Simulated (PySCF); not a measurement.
**Static response to an electric field**

Compound: trans-Ti(THF)2F4, C8H16F4O2Ti (singlet state).
Cartesian coordinates in Å at the PBE0-D3(BJ)/def2-SVP level; atoms count from 1:
```
atom  x, y, z in Å
Ti1   -0.2657   -0.0865   -0.0288
O2    -0.0688   -0.6283    1.9983
C3     0.9560   -0.1305    2.8798
C4     0.5128   -0.5766    4.2596
C5    -0.2012   -1.8897    3.9590
C6    -0.9318   -1.5674    2.6706
H7     1.0244    0.9554    2.7457
H8     1.9158   -0.5756    2.5768
H9     1.3594   -0.6832    4.9522
H10   -0.1906    0.1527    4.6924
H11    0.5305   -2.6968    3.7949
H12   -0.8875   -2.2109    4.7551
H13   -1.0915   -2.4214    2.0024
H14   -1.9025   -1.0783    2.8430
O15   -0.2971    0.4886   -2.0735
C16    0.5947   -0.1127   -3.0372
C17    0.3927    0.6923   -4.3081
C18   -0.0005    2.0631   -3.7699
C19   -0.8858    1.6942   -2.5984
H20    0.3451   -1.1767   -3.1190
H21    1.6187   -0.0281   -2.6425
H22    1.2964    0.7060   -4.9335
H23   -0.4274    0.2684   -4.9096
H24    0.8880    2.6120   -3.4186
H25   -0.5217    2.6926   -4.5050
H26   -0.9248    2.4257   -1.7850
H27   -1.9156    1.4611   -2.9169
F28    1.3279    0.6501    0.3518
F29   -1.8000   -0.9786    0.2172
F30   -1.1085    1.4907    0.1257
F31    0.4974   -1.5221   -0.7852
```

Level: CAM-B3LYP/def2-SVPD (PySCF), static field, nuclei fixed, core orbitals frozen in the response. The polarisability tensor in these axes (au):

```
x   122.00   0.61  -0.84
y     0.61 127.13 -11.31
z    -0.84 -11.31 155.31
```

Task: Diagonalise the tensor; give its mean and Δα, where Δα² is half the sum of the squared differences of the eigenvalues.

Result: Principal values 121.90, 123.23 and 159.31 au; mean 134.81 au = 19.98 Å³ = 22.23 × 10⁻⁴⁰ C²·m²/J; Δα = 36.77 au (27 % of the mean).

Task: What is the dipole moment, and where does it point?

Result: (0.93, 0.29, 0.18) D, 0.99 D in size, pointing from the negative to the positive side. Measured along this direction, the outermost atoms are F29 and H27 at the negative end and H8 at the positive end.

Task: What molar refraction does this α imply?

Result: Lorentz–Lorenz: R = (4π/3)N_A α = 2.5225 cm³/(mol·Å³) × 19.98 Å³ = 50.4 cm³/mol, in the limit of long wavelengths.

Task: What would n − 1 = 2πNα be for an ideal gas of these molecules at 400 K and 1 atm, electronic part alone?

Result: N = p/kT = 1.8347 × 10¹⁹ cm⁻³, so n − 1 = 2π × N × 19.98 × 10⁻²⁴ cm³ = 2303 × 10⁻⁶ at long wavelengths.

Task: Form Σ f/ω² (atomic units) for the 15 lowest TDDFT singlets, given as eV and f, and set it beside the mean polarisability, which is this sum over all singlets: 5.81, 0.0022; 5.83, 0.0054; 5.92, 0.0970; 5.96, 0.0026; 6.20, 0.0003; 6.21, 0.0002; 6.26, 0.0001; 6.32, 0.0002; 6.57, 0.0001; 6.59, 0.0000; 6.60, 0.0002; 6.61, 0.0001; 6.80, 0.0059; 6.82, 0.0019; 6.85, 0.0082.

Result: They add up to 2.55 au, 1.9 % of the 134.81 au; the largest single term is 2.05 au, from the state at 5.92 eV. Terms in order: 0.05, 0.12, 2.05, 0.05, 0.01, 0.00, 0.00, 0.00, 0.00, 0.00, 0.00, 0.00, 0.10, 0.03, 0.13 au. Higher excitations give the rest. The strengths listed sum to 0.124.

Task: Find the Langevin capture rate constant for H3O+ (19.018 u) meeting this molecule (268.057 u), k = 2.342 × 10⁻⁹ cm³/s × √(α in Å³ / reduced mass in u).

Result: The reduced mass is 17.76 u, so k = 2.48 × 10⁻⁹ cm³/s. The formula leaves out the permanent dipole, which adds to the capture rate.

Isolated species at its PBE0-D3(BJ)/def2-SVP geometry, gas phase.

Cost: the TDDFT CAM-B3LYP/def2-SVPD run behind this (31 atoms in its input) took 4.8 min of wall time on 2 threads of Intel Xeon 6975P-C, with a peak memory of 4.6 GiB. The host was shared with other jobs, which can slow a run.
